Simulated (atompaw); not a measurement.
**Cutoff test, technetium (Tc), PAW (atompaw)**

technetium (Tc), PAW, made with atompaw 4.2.0.5 (PBEsol, scalar-relativistic). Core [Kr], reference 4d5 5s2 5p0. Waves: 5s (bound): rc 2.65 bohr; 5s channel at 2.65 Ry: rc 2.65 bohr; 5p (bound, empty): rc 1.65 bohr; 5p channel at 1.75 Ry: rc 2.65 bohr; 4d (bound): rc 2.15 bohr; 4d channel at 1.6 Ry: rc 2.65 bohr. Local part: ultrasoft scheme with l = 3 at 0 Ry, radius 2.35 bohr. Core correction: smooth core density matched at 1.80 bohr. Augmentation charge: besselshape compensation charge, radius 2.60 bohr; PAW radius 2.65 bohr; waves and projectors: custom polynom2 7 10 vanderbiltortho.

The pseudo-atom Hamiltonian at the reference potential is diagonalised in spherical Bessel functions j_l(qr) that vanish at 20 bohr, with q² up to the cutoff. All-electron valence levels (Ry): 5s -0.3735, 5p -0.1013, 4d -0.4903.

How do the lowest levels (Ry) of each channel move with the cutoff, and are there ghosts?

| cutoff (Ry) | s #1 | s #2 | p #1 | p #2 | p #3 | d #1 | d #2 | f #1 | f #2 | Σ f·Δε (mRy) |
| --- | --- | --- | --- | --- | --- | --- | --- | --- | --- | --- |
| 8 | -0.3730 | 0.0062 | -0.1062 | 0.0469 | 0.1657 | 0.0500 | 0.1107 | 0.1089 | 0.2301 | 2702.1 |
| 10 | -0.3732 | 0.0062 | -0.1063 | 0.0469 | 0.1656 | -0.2916 | 0.0586 | 0.1089 | 0.2301 | 993.9 |
| 12 | -0.3734 | 0.0061 | -0.1067 | 0.0468 | 0.1656 | -0.4293 | 0.0582 | 0.1089 | 0.2301 | 305.1 |
| 15 | -0.3734 | 0.0061 | -0.5711 | -0.0825 | 0.0499 | -0.4726 | 0.0581 | 0.1089 | 0.2301 | 88.7 |
| 21 | -0.3735 | 0.0061 | -2.7247 | -0.1011 | 0.0476 | -0.4900 | 0.0581 | 0.1089 | 0.2301 | 1.5 |
| 25 | -0.3735 | 0.0061 | -2.7622 | -0.1012 | 0.0476 | -0.4902 | 0.0581 | 0.1089 | 0.2301 | 0.5 |
| 30 | -0.3735 | 0.0061 | -2.9845 | -0.1012 | 0.0476 | -0.4902 | 0.0581 | 0.1089 | 0.2301 | 0.5 |
| 35 | -0.3735 | 0.0061 | -3.1726 | -0.1013 | 0.0476 | -0.4902 | 0.0581 | 0.1089 | 0.2301 | 0.4 |
| 400 | -0.3735 | 0.0061 | -3.3591 | -0.1013 | 0.0476 | -0.4903 | 0.0581 | 0.1089 | 0.2301 | 0.0 |

Result: ghost state, extra bound levels that the all-electron valence spectrum of the same l lacks: p at -45.7 eV (a true bound ghost makes a file unfit for plane-wave use); 10 mRy is reached at 18 Ry and 1 mRy at 25 Ry.

Time and hardware: the atompaw run behind this took 2.9 s on one thread (processor not recorded).
